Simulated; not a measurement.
Reactions of `C#[C][SnH2][C]#C`.

Computed with an electronic-structure code on PBE0-D4/def2-TZVP structures; ΔE is electronic, products minus reactants. CCSD(T)/CBS is the MP2 limit (def2-TZVPP, def2-QZVPP) plus CCSD(T) − MP2 in def2-TZVPP, frozen cores. Double bonds are as drawn, so ΔE can hold a change between cis and trans. def2 core potentials past Kr. For Sn outer-core shells are correlated without core-valence functions, which leaves a few kJ/mol of doubt a bond. One conformer a species, not always the lowest.

**Question.** Order these by ΔE at CCSD(T)/CBS, lowest first. (Estimate.)
A. `C#[C][SnH2][C]#C` + `P[SiH2]Cl` → `C#[C][SnH2][Cl]` + `C#C[SiH2]P`
B. `C#[C][SnH2][C]#C` + `C[NH][Al]([CH3])[F]` → `C#[C][SnH2][F]` + `C#[C][Al]([CH3])[NH]C`
C. `C#[C][SnH2][C]#C` + `B/C=C/[SiH3]` → `[BH2][SnH2][C]#C` + `C#C/C=C\[SiH3]`

**Answer.** A (-0.17 eV), C (+0.57 eV), B (+0.90 eV).

Largest T1 diagnostic: 0.014, for `C#[C][SnH2][F]`.

Wall times of runs on species here: PBE0-D4/def2-TZVP vibrational analysis (7 runs), 57 s to 3.2 min each. They ran on 2 to 4 threads of various AMD EPYC and Arm Neoverse processors (where recorded). Some shared hosts; development build.
